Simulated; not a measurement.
All-electron atom: Sb I in [Kr] 4d10 5s1 5p4 (not the ground configuration). Method: scalar-relativistic Kohn-Sham, PBE, spin-unpolarised, spherical densities, point nucleus; computed with a radial shooting solver on a logarithmic mesh with Libxc functionals.

Normalised radial functions P(r) = r R(r), r in bohr:

```
   r/bohr * 3p, o 4s (the largest magnitude, 1.92, reaches the edge; | marks zero, & curves that meet)
 0.002728                             * o
 0.003668                             * o
 0.004892                             |* o
 0.006577                             |* o
 0.008772                             | * o
  0.01179                             | * o
  0.01573                             |   &
  0.02098                             |  o  *
  0.02821                             | o      *
  0.03762                            o|           *
  0.05058                         o   |             *
  0.06746                       o     |              *
  0.08998                      o      |           *
    0.121                          o  |   *
   0.1613                    *        |  o
   0.2169       *                     |         o
   0.2893  *                          |        o
   0.3859      *                      |o
   0.5188                *o           |
    0.692          o             *    |
   0.9303              o             *|
    1.241                     o       *
    1.668                           o *
    2.225                             &
    2.968                             &
     3.99                             &
    5.322                             &
    7.155                             &
    9.543                             &
```

3p: eigenvalue -751.87 eV, 1 radial node at r = 0.132 bohr, <r> = 0.329 bohr, 90 % of the charge inside 0.494 bohr. 4s: eigenvalue -150.30 eV, 3 radial nodes at r = 0.0355, 0.142, 0.392 bohr, <r> = 0.791 bohr, 90 % of the charge inside 1.14 bohr.

The run behind this took 0.18 s (wall time) on one thread (processor not recorded).
